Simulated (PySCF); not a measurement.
PySCF input for B(F)(Me)2(OH2) (C2H8BFO), SMILES CB(C)F.O (of its parts, which are bonded in the computed structure), neutral, multiplicity 1, r2SCAN/def2-TZVP. Geometry: B3LYP-D3(BJ)/def2-SVP. The structure was generated by enumeration; whether it is a known compound was not checked.

```python
import numpy as np
from pyscf import gto, scf, dft, lo
from pyscf.data import radii
from pyscf.prop.polarizability import rks as pol

mol = gto.M(
    atom='''
    B     0.12954780    0.25040327    0.00000002
    F     1.44799737   -0.17022766   -0.00000001
    C    -0.39939296    0.82396802    1.38428886
    H    -0.06636299    0.23154704    2.25519553
    H     0.01060682    1.84001123    1.52485264
    H    -1.49699186    0.91156503    1.42160136
    C    -0.39939296    0.82396826   -1.38428872
    H    -0.06636298    0.23154742   -2.25519549
    H    -1.49699185    0.91156527   -1.42160121
    H     0.01060683    1.84001149   -1.52485233
    O    -0.65680838   -1.46907214   -0.00000013
    H    -0.26351832   -1.91062762   -0.76957826
    H    -0.26351832   -1.91062776    0.76957792
    ''',
    basis='def2-TZVP',
    charge=0,
    spin=0,
    symmetry=True,
    max_memory=1600,
    verbose=4,
)
mf = dft.RKS(mol, xc='r2scan').density_fit(auxbasis='def2-universal-jkfit')
mf.grids.level = 4
mf.conv_tol = 1e-10
mf.max_cycle = 100
mf.kernel()
mf.analyze()

dm = mf.make_rdm1()
dma, dmb = (dm[0], dm[1]) if dm.ndim == 3 else (dm / 2, dm / 2)
S, Zs, sl = mol.intor('int1e_ovlp'), mol.atom_charges(), mol.aoslice_by_atom()[:, 2:]
def atom_sum(d, blocks=sl):
    return np.array([d[p0:p1].sum() for p0, p1 in blocks])
pop = {'Mulliken': (atom_sum(np.diag(dma @ S)), atom_sum(np.diag(dmb @ S)))}
for name, c in (('lowdin', lo.orth_ao(mol, 'lowdin', pre_orth_ao=None)), ('meta_lowdin', lo.orth_ao(mol, 'meta_lowdin'))):
    c = S @ c
    pop[name] = (atom_sum(np.diag(c.T @ dma @ c)), atom_sum(np.diag(c.T @ dmb @ c)))
orbo = mf.mo_coeff[:, mf.mo_occ > 0]
c = S @ lo.vec_lowdin(lo.iao.iao(mol, orbo), S)
ref = lo.iao.reference_mol(mol).aoslice_by_atom()[:, 2:]
pop['IAO'] = (atom_sum(np.diag(c.T @ dma @ c), ref), atom_sum(np.diag(c.T @ dmb @ c), ref))
for name, (a, b) in pop.items():
    print(name, 'charges', (Zs - a - b).round(4), 'spin', (a - b).round(4))
PS, RS = (dma + dmb) @ S, (dma - dmb) @ S
mayer = np.array([[(PS[a:b, c:d] * PS[c:d, a:b].T + RS[a:b, c:d] * RS[c:d, a:b].T).sum() for c, d in sl] for a, b in sl])
c = S @ lo.orth_ao(mol, 'lowdin', pre_orth_ao=None)
wa, wb = c.T @ dma @ c, c.T @ dmb @ c
wiberg = np.array([[2 * (wa[a:b, e:f]**2 + wb[a:b, e:f]**2).sum() for e, f in sl] for a, b in sl])
for i in range(mol.natm):
    for j in range(i):
        if max(mayer[i, j], wiberg[i, j]) > 0.1:
            print(f'bond order {mol.atom_symbol(j)}{j + 1}-{mol.atom_symbol(i)}{i + 1}: Mayer {mayer[i, j]:.3f}, Wiberg (Lowdin) {wiberg[i, j]:.3f}')
# multipoles about the centre of nuclear charge
Zn = np.array([gto.charge(mol.atom_pure_symbol(i)) for i in range(mol.natm)])
O = Zn @ mol.atom_coords() / Zn.sum()
R = mol.atom_coords() - O
with mol.with_common_orig(O):
    r, rr = mol.intor('int1e_r'), mol.intor('int1e_rr').reshape(3, 3, mol.nao, mol.nao)
dip = (Zs @ R - np.einsum('xij,ij->x', r, dma + dmb)) * 2.541746473
q2 = np.einsum('a,ax,ay->xy', Zs, R, R) - np.einsum('xyij,ij->xy', rr, dma + dmb)
quad = (1.5 * q2 - 0.5 * np.trace(q2) * np.eye(3)) * 1.3450342
print('dipole / D', dip.round(4), 'traceless quadrupole (Buckingham) / D A', quad.round(4))
# charges fitted to the electrostatic potential on shells of 1.4 to 2.0 van der Waals radii
rv = radii.VDW[Zn]
leb = dft.LebedevGrid.MakeAngularGrid(50)[:, :3]
pts = np.vstack([p for s in (1.4, 1.6, 1.8, 2.0) for i in range(mol.natm) for p in [mol.atom_coord(i) + s * rv[i] * leb]
                 for p in [p[(np.linalg.norm(p[:, None] - mol.atom_coords(), axis=2) >= s * rv - 1e-6).all(1)]]])
A = 1 / np.linalg.norm(pts[:, None] - mol.atom_coords(), axis=2)
V = A @ Zs - np.hstack([np.einsum('gij,ij->g', mol.intor('int1e_grids', grids=p), dma + dmb) for p in np.array_split(pts, 40)])
n = mol.natm
esp = np.linalg.solve(np.block([[A.T @ A, np.ones((n, 1))], [np.ones((1, n)), np.zeros((1, 1))]]), np.r_[A.T @ V, mol.charge])[:n]
print('ESP charges', esp.round(4))
p = pol.Polarizability(mf)
p.max_cycle_cphf = 60
try:
    alpha = p.polarizability()
except RuntimeError as err:
    print('polarisability failed:', err)
```

Output:

```
[...]
MO #156 (A' #90), energy= 3.6965764701144 occ= 0
MO #157 (A' #91), energy= 3.7592257820964 occ= 0
MO #158 (A' #92), energy= 3.82385055401731 occ= 0
MO #159 (A" #67), energy= 3.84551357267457 occ= 0
MO #160 (A" #68), energy= 3.86569469895174 occ= 0
MO #161 (A' #93), energy= 3.898056477063 occ= 0
MO #162 (A' #94), energy= 3.92023976578479 occ= 0
MO #163 (A" #69), energy= 3.93221775272908 occ= 0
MO #164 (A' #95), energy= 3.98173286837557 occ= 0
MO #165 (A" #70), energy= 3.98376922596295 occ= 0
MO #166 (A" #71), energy= 4.12736381933738 occ= 0
MO #167 (A' #96), energy= 4.17701000825798 occ= 0
MO #168 (A' #97), energy= 4.3501296200423 occ= 0
MO #169 (A' #98), energy= 4.4383424082644 occ= 0
MO #170 (A" #72), energy= 4.43910330385415 occ= 0
MO #171 (A' #99), energy= 4.46159032453252 occ= 0
MO #172 (A" #73), energy= 4.53733872362141 occ= 0
MO #173 (A' #100), energy= 4.55400145996474 occ= 0
MO #174 (A" #74), energy= 4.57841117854107 occ= 0
MO #175 (A' #101), energy= 5.20963557518478 occ= 0
MO #176 (A' #102), energy= 5.33999030642596 occ= 0
MO #177 (A" #75), energy= 5.49847321183817 occ= 0
MO #178 (A' #103), energy= 5.51414096210359 occ= 0
MO #179 (A" #76), energy= 5.56646559470182 occ= 0
MO #180 (A" #77), energy= 6.06940605526848 occ= 0
MO #181 (A' #104), energy= 6.38296730566249 occ= 0
MO #182 (A' #105), energy= 6.56243899007272 occ= 0
MO #183 (A" #78), energy= 6.62655825927168 occ= 0
MO #184 (A' #106), energy= 6.74887363626197 occ= 0
MO #185 (A' #107), energy= 7.01509290763012 occ= 0
MO #186 (A" #79), energy= 7.01783532718433 occ= 0
MO #187 (A' #108), energy= 7.05371940694058 occ= 0
MO #188 (A" #80), energy= 7.11637895012879 occ= 0
MO #189 (A' #109), energy= 7.1657542639151 occ= 0
MO #190 (A" #81), energy= 7.19539041861271 occ= 0
MO #191 (A' #110), energy= 7.2762288644305 occ= 0
MO #192 (A' #111), energy= 7.32144115418658 occ= 0
MO #193 (A" #82), energy= 7.42571595888275 occ= 0
MO #194 (A" #83), energy= 8.52671143157646 occ= 0
MO #195 (A' #112), energy= 8.59483698203848 occ= 0
MO #196 (A' #113), energy= 8.93029637384107 occ= 0
MO #197 (A" #84), energy= 8.99818287983592 occ= 0
MO #198 (A' #114), energy= 9.01659286893533 occ= 0
MO #199 (A' #115), energy= 15.2939468361533 occ= 0
MO #200 (A" #85), energy= 22.3779194557334 occ= 0
MO #201 (A' #116), energy= 22.4137562759817 occ= 0
MO #202 (A' #117), energy= 43.5110050596187 occ= 0
MO #203 (A' #118), energy= 57.2137015283962 occ= 0
 ** Mulliken pop on meta-lowdin orthogonal AOs  **
 ** Mulliken pop  **
pop of  0 B 1s            1.99970
pop of  0 B 2s            0.74573
pop of  0 B 3s            0.00510
pop of  0 B 4s            0.00020
pop of  0 B 5s            0.00057
pop of  0 B 2px           0.49477
pop of  0 B 2py           0.45811
pop of  0 B 2pz           0.83480
pop of  0 B 3px           0.01338
pop of  0 B 3py           0.00379
pop of  0 B 3pz           0.00739
pop of  0 B 4px           0.00089
pop of  0 B 4py           0.00024
pop of  0 B 4pz           0.00034
pop of  0 B 3dxy          0.00259
pop of  0 B 3dyz          0.00087
pop of  0 B 3dz^2         0.00177
pop of  0 B 3dxz          0.00275
pop of  0 B 3dx2-y2       0.00217
pop of  0 B 4dxy          0.00041
pop of  0 B 4dyz          0.00026
pop of  0 B 4dz^2         0.00044
pop of  0 B 4dxz          0.00052
pop of  0 B 4dx2-y2       0.00056
pop of  0 B 4f-3          0.00028
pop of  0 B 4f-2          0.00031
pop of  0 B 4f-1          0.00029
pop of  0 B 4f+0          0.00015
pop of  0 B 4f+1          0.00038
pop of  0 B 4f+2          0.00010
pop of  0 B 4f+3          0.00036
pop of  1 F 1s            1.99996
pop of  1 F 2s            1.79732
pop of  1 F 3s            0.00301
pop of  1 F 4s            0.00076
pop of  1 F 5s            0.00002
pop of  1 F 2px           1.74467
pop of  1 F 2py           1.87469
pop of  1 F 2pz           1.94113
pop of  1 F 3px           0.00028
pop of  1 F 3py           0.00108
pop of  1 F 3pz           0.00450
pop of  1 F 4px           0.00042
pop of  1 F 4py           0.00026
pop of  1 F 4pz           0.00019
pop of  1 F 3dxy          0.00165
pop of  1 F 3dyz          0.00005
pop of  1 F 3dz^2         0.00100
pop of  1 F 3dxz          0.00085
pop of  1 F 3dx2-y2       0.00220
pop of  1 F 4dxy          0.00021
pop of  1 F 4dyz          0.00000
pop of  1 F 4dz^2         0.00017
pop of  1 F 4dxz          0.00007
pop of  1 F 4dx2-y2       0.00034
pop of  1 F 4f-3          0.00009
pop of  1 F 4f-2          0.00001
pop of  1 F 4f-1          0.00001
pop of  1 F 4f+0          0.00002
pop of  1 F 4f+1          0.00007
pop of  1 F 4f+2          0.00002
pop of  1 F 4f+3          0.00006
pop of  2 C 1s            1.99990
pop of  2 C 2s            1.05214
pop of  2 C 3s            0.00193
pop of  2 C 4s            0.00148
pop of  2 C 5s            0.00005
pop of  2 C 2px           1.11903
pop of  2 C 2py           1.12938
pop of  2 C 2pz           1.17254
pop of  2 C 3px           0.00211
pop of  2 C 3py           0.00128
pop of  2 C 3pz           0.00146
pop of  2 C 4px           0.00039
pop of  2 C 4py           0.00026
pop of  2 C 4pz           0.00038
pop of  2 C 3dxy          0.00052
pop of  2 C 3dyz          0.00047
pop of  2 C 3dz^2         0.00059
pop of  2 C 3dxz          0.00032
pop of  2 C 3dx2-y2       0.00079
pop of  2 C 4dxy          0.00015
pop of  2 C 4dyz          0.00020
pop of  2 C 4dz^2         0.00035
pop of  2 C 4dxz          0.00015
pop of  2 C 4dx2-y2       0.00024
pop of  2 C 4f-3          0.00002
pop of  2 C 4f-2          0.00002
pop of  2 C 4f-1          0.00082
pop of  2 C 4f+0          0.00008
pop of  2 C 4f+1          0.00045
pop of  2 C 4f+2          0.00005
pop of  2 C 4f+3          0.00079
pop of  3 H 1s            0.88993
pop of  3 H 2s            0.00376
pop of  3 H 3s            0.00184
pop of  3 H 2px           0.00014
pop of  3 H 2py           0.00020
pop of  3 H 2pz           0.00049
pop of  4 H 1s            0.86456
pop of  4 H 2s            0.00365
pop of  4 H 3s            0.00198
pop of  4 H 2px           0.00015
pop of  4 H 2py           0.00050
pop of  4 H 2pz           0.00016
pop of  5 H 1s            0.87605
pop of  5 H 2s            0.00341
pop of  5 H 3s            0.00196
pop of  5 H 2px           0.00059
pop of  5 H 2py           0.00011
pop of  5 H 2pz           0.00012
pop of  6 C 1s            1.99990
pop of  6 C 2s            1.05214
pop of  6 C 3s            0.00193
pop of  6 C 4s            0.00148
pop of  6 C 5s            0.00005
pop of  6 C 2px           1.11903
pop of  6 C 2py           1.12938
pop of  6 C 2pz           1.17254
pop of  6 C 3px           0.00211
pop of  6 C 3py           0.00128
pop of  6 C 3pz           0.00146
pop of  6 C 4px           0.00039
pop of  6 C 4py           0.00026
pop of  6 C 4pz           0.00038
pop of  6 C 3dxy          0.00052
pop of  6 C 3dyz          0.00047
pop of  6 C 3dz^2         0.00059
pop of  6 C 3dxz          0.00032
pop of  6 C 3dx2-y2       0.00079
pop of  6 C 4dxy          0.00015
pop of  6 C 4dyz          0.00020
pop of  6 C 4dz^2         0.00035
pop of  6 C 4dxz          0.00015
pop of  6 C 4dx2-y2       0.00024
pop of  6 C 4f-3          0.00002
pop of  6 C 4f-2          0.00002
pop of  6 C 4f-1          0.00082
pop of  6 C 4f+0          0.00008
pop of  6 C 4f+1          0.00045
pop of  6 C 4f+2          0.00005
pop of  6 C 4f+3          0.00079
pop of  7 H 1s            0.88993
pop of  7 H 2s            0.00376
pop of  7 H 3s            0.00184
pop of  7 H 2px           0.00014
pop of  7 H 2py           0.00020
pop of  7 H 2pz           0.00049
pop of  8 H 1s            0.87605
pop of  8 H 2s            0.00341
pop of  8 H 3s            0.00196
pop of  8 H 2px           0.00059
pop of  8 H 2py           0.00011
pop of  8 H 2pz           0.00012
pop of  9 H 1s            0.86456
pop of  9 H 2s            0.00365
pop of  9 H 3s            0.00198
pop of  9 H 2px           0.00015
pop of  9 H 2py           0.00050
pop of  9 H 2pz           0.00016
pop of  10 O 1s           1.99995
pop of  10 O 2s           1.62780
pop of  10 O 3s           0.00194
pop of  10 O 4s           0.00080
pop of  10 O 5s           0.00005
pop of  10 O 2px          1.84360
pop of  10 O 2py          1.63439
pop of  10 O 2pz          1.37275
pop of  10 O 3px          0.00306
pop of  10 O 3py          0.00254
pop of  10 O 3pz          0.00561
pop of  10 O 4px          0.00058
pop of  10 O 4py          0.00055
pop of  10 O 4pz          0.00036
pop of  10 O 3dxy         0.00315
pop of  10 O 3dyz         0.00221
pop of  10 O 3dz^2        0.00077
pop of  10 O 3dxz         0.00318
pop of  10 O 3dx2-y2      0.00163
pop of  10 O 4dxy         0.00018
pop of  10 O 4dyz         0.00004
pop of  10 O 4dz^2        0.00004
pop of  10 O 4dxz         0.00015
pop of  10 O 4dx2-y2      0.00011
pop of  10 O 4f-3         0.00006
pop of  10 O 4f-2         0.00012
pop of  10 O 4f-1         0.00037
pop of  10 O 4f+0         0.00006
pop of  10 O 4f+1         0.00032
pop of  10 O 4f+2         0.00001
pop of  10 O 4f+3         0.00008
pop of  11 H 1s           0.61546
pop of  11 H 2s           0.00691
pop of  11 H 3s           0.00623
pop of  11 H 2px          0.00142
pop of  11 H 2py          0.00090
pop of  11 H 2pz          0.00071
pop of  12 H 1s           0.61546
pop of  12 H 2s           0.00691
pop of  12 H 3s           0.00623
pop of  12 H 2px          0.00142
pop of  12 H 2py          0.00090
pop of  12 H 2pz          0.00071
 [note: PySCF takes these on meta-Lowdin orbitals]
 ** Mulliken atomic charges  **
charge of    0B =      0.42075
charge of    1F =     -0.37513
charge of    2C =     -0.48835
charge of    3H =      0.10364
charge of    4H =      0.12899
charge of    5H =      0.11777
charge of    6C =     -0.48835
charge of    7H =      0.10364
charge of    8H =      0.11777
charge of    9H =      0.12899
charge of   10O =     -0.50647
charge of   11H =      0.36837
charge of   12H =      0.36837
Dipole moment(X, Y, Z, Debye): -0.86655, -2.80805, -0.00000
Mulliken charges [ 0.3027 -0.3184 -0.4318  0.0891  0.1157  0.1114 -0.4318  0.0891  0.1114
  0.1157 -0.4569  0.3518  0.3518] spin [0. 0. 0. 0. 0. 0. 0. 0. 0. 0. 0. 0. 0.]
lowdin charges [-0.9492  0.2234 -0.2785  0.1312  0.1483  0.138  -0.2785  0.1312  0.138
  0.1483  0.0496  0.1992  0.1992] spin [0. 0. 0. 0. 0. 0. 0. 0. 0. 0. 0. 0. 0.]
meta_lowdin charges [ 0.4208 -0.3751 -0.4883  0.1036  0.129   0.1178 -0.4883  0.1036  0.1178
  0.129  -0.5065  0.3684  0.3684] spin [0. 0. 0. 0. 0. 0. 0. 0. 0. 0. 0. 0. 0.]
IAO charges [ 0.4986 -0.3952 -0.6062  0.1324  0.1583  0.1466 -0.6062  0.1324  0.1466
  0.1583 -0.5389  0.3867  0.3867] spin [0. 0. 0. 0. 0. 0. 0. 0. 0. 0. 0. 0. 0.]
bond order B1-F2: Mayer 1.106, Wiberg (Lowdin) 1.882
bond order B1-C3: Mayer 1.010, Wiberg (Lowdin) 1.290
bond order B1-H4: Mayer 0.018, Wiberg (Lowdin) 0.118
bond order C3-H4: Mayer 0.960, Wiberg (Lowdin) 0.872
bond order B1-H5: Mayer 0.023, Wiberg (Lowdin) 0.127
bond order C3-H5: Mayer 0.955, Wiberg (Lowdin) 0.856
bond order B1-H6: Mayer 0.017, Wiberg (Lowdin) 0.116
bond order C3-H6: Mayer 0.960, Wiberg (Lowdin) 0.873
bond order B1-C7: Mayer 1.010, Wiberg (Lowdin) 1.290
bond order C3-C7: Mayer -0.046, Wiberg (Lowdin) 0.111
bond order B1-H8: Mayer 0.018, Wiberg (Lowdin) 0.118
bond order C7-H8: Mayer 0.960, Wiberg (Lowdin) 0.872
bond order B1-H9: Mayer 0.017, Wiberg (Lowdin) 0.116
bond order C7-H9: Mayer 0.960, Wiberg (Lowdin) 0.873
bond order B1-H10: Mayer 0.023, Wiberg (Lowdin) 0.127
bond order C7-H10: Mayer 0.955, Wiberg (Lowdin) 0.856
bond order B1-O11: Mayer 0.377, Wiberg (Lowdin) 0.699
bond order O11-H12: Mayer 0.877, Wiberg (Lowdin) 1.012
bond order O11-H13: Mayer 0.877, Wiberg (Lowdin) 1.012
dipole / D [-0.8665 -2.8081 -0.    ] traceless quadrupole (Buckingham) / D A [[-8.6621 -0.0465 -0.    ]
 [-0.0465  9.536   0.    ]
 [-0.      0.     -0.874 ]]
ESP charges [ 0.9932 -0.4882 -0.7304  0.1372  0.138   0.1422 -0.7304  0.1372  0.1422
  0.138  -0.6996  0.4104  0.4104]
Isotropic polarizability 48.2423697965
Polarizability anisotropy 6.9779275014
```

The run converged.
